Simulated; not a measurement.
The numbers below are computed, except where a source is named.
At XXXIX, 47 electrons, occupied as [Kr] 4d9.75 4f1 5d0.25 (fractional occupations, a model configuration).

Level of theory: Dirac Kohn-Sham, Wu-Cohen GGA, spin-unpolarised, spherical densities, finite nucleus; open shells are shared between the two j in proportion to 2j + 1; Fermi nuclear charge, rms radius 5.5391 fm (a radial shooting solver on a logarithmic mesh with Libxc functionals).

Energy parts (Ry):
part                        energy
total                  -44157.6176
kinetic                 52351.7771
electron-nucleus      -106752.4721
Hartree                 10942.2535
exchange-correlation     -699.1761

Orbitals (lengths in bohr, moments of r in powers of bohr; r(90%) holds 90 % of the orbital's charge):
orbital      occ.  eigenvalue (Ry)  r(90%)  <1/r>       <r^4>      <r>
1s1/2           2        -7146.455  0.0281  107.1   2.958e-07  0.01529
2s1/2           2        -1389.192   0.100  26.66  0.00004173  0.06361
2p1/2           2        -1341.075  0.0872  26.63  0.00002436  0.05197
2p3/2           4        -1150.066  0.0995  20.80  0.00004104  0.06127
3s1/2           2        -425.4808   0.242  9.820    0.001458   0.1645
3p1/2           2        -403.7546   0.234  9.730    0.001251   0.1551
3p3/2           4        -360.1631   0.256  8.209    0.001812   0.1715
3d3/2           4        -324.7771   0.231  8.093    0.001167   0.1487
3d5/2           6        -315.6102   0.237  7.764    0.001300   0.1536
4s1/2           2        -177.1374   0.487  4.482     0.02452   0.3425
4p1/2           2        -167.5469   0.488  4.398     0.02444   0.3393
4p3/2           4        -154.6275   0.524  3.882     0.03272   0.3662
4d3/2         3.9        -139.2281   0.522  3.748     0.03143   0.3567
4d5/2        5.85        -136.5972   0.532  3.637     0.03396   0.3643
4f5/2    0.428571        -117.8349   0.504  3.438     0.02650   0.3367
4f7/2    0.571429        -117.0815   0.508  3.398     0.02737   0.3399
5s1/2           0        -95.30483   0.851  2.430      0.2361   0.6130
5p1/2           0        -90.88285   0.865  2.376      0.2496   0.6190
5p3/2           0        -85.87197   0.914  2.170      0.3121   0.6555
5d3/2         0.1        -78.80999   0.936  2.086      0.3397   0.6640
5d5/2        0.15        -77.76847   0.949  2.042      0.3592   0.6738
5f5/2           0        -69.56393   0.965  1.923      0.3739   0.6725
5f7/2           0        -69.25837   0.970  1.908      0.3818   0.6763
6d3/2           0        -51.39208    1.45  1.362       2.000    1.043
6d5/2           0        -50.84538    1.46  1.339       2.090    1.055

The highest occupied level is 5d5/2 at -1058.1 eV. The configuration is held as typed, so some empty levels lie below it. Summed over all electrons, <r^2> = 3.406 bohr^2, which gives a Langevin (diamagnetic) susceptibility term of -2.7 x 10^-6 cm^3/mol.

Time and hardware: the run behind this took 0.19 s on one thread (processor not recorded).
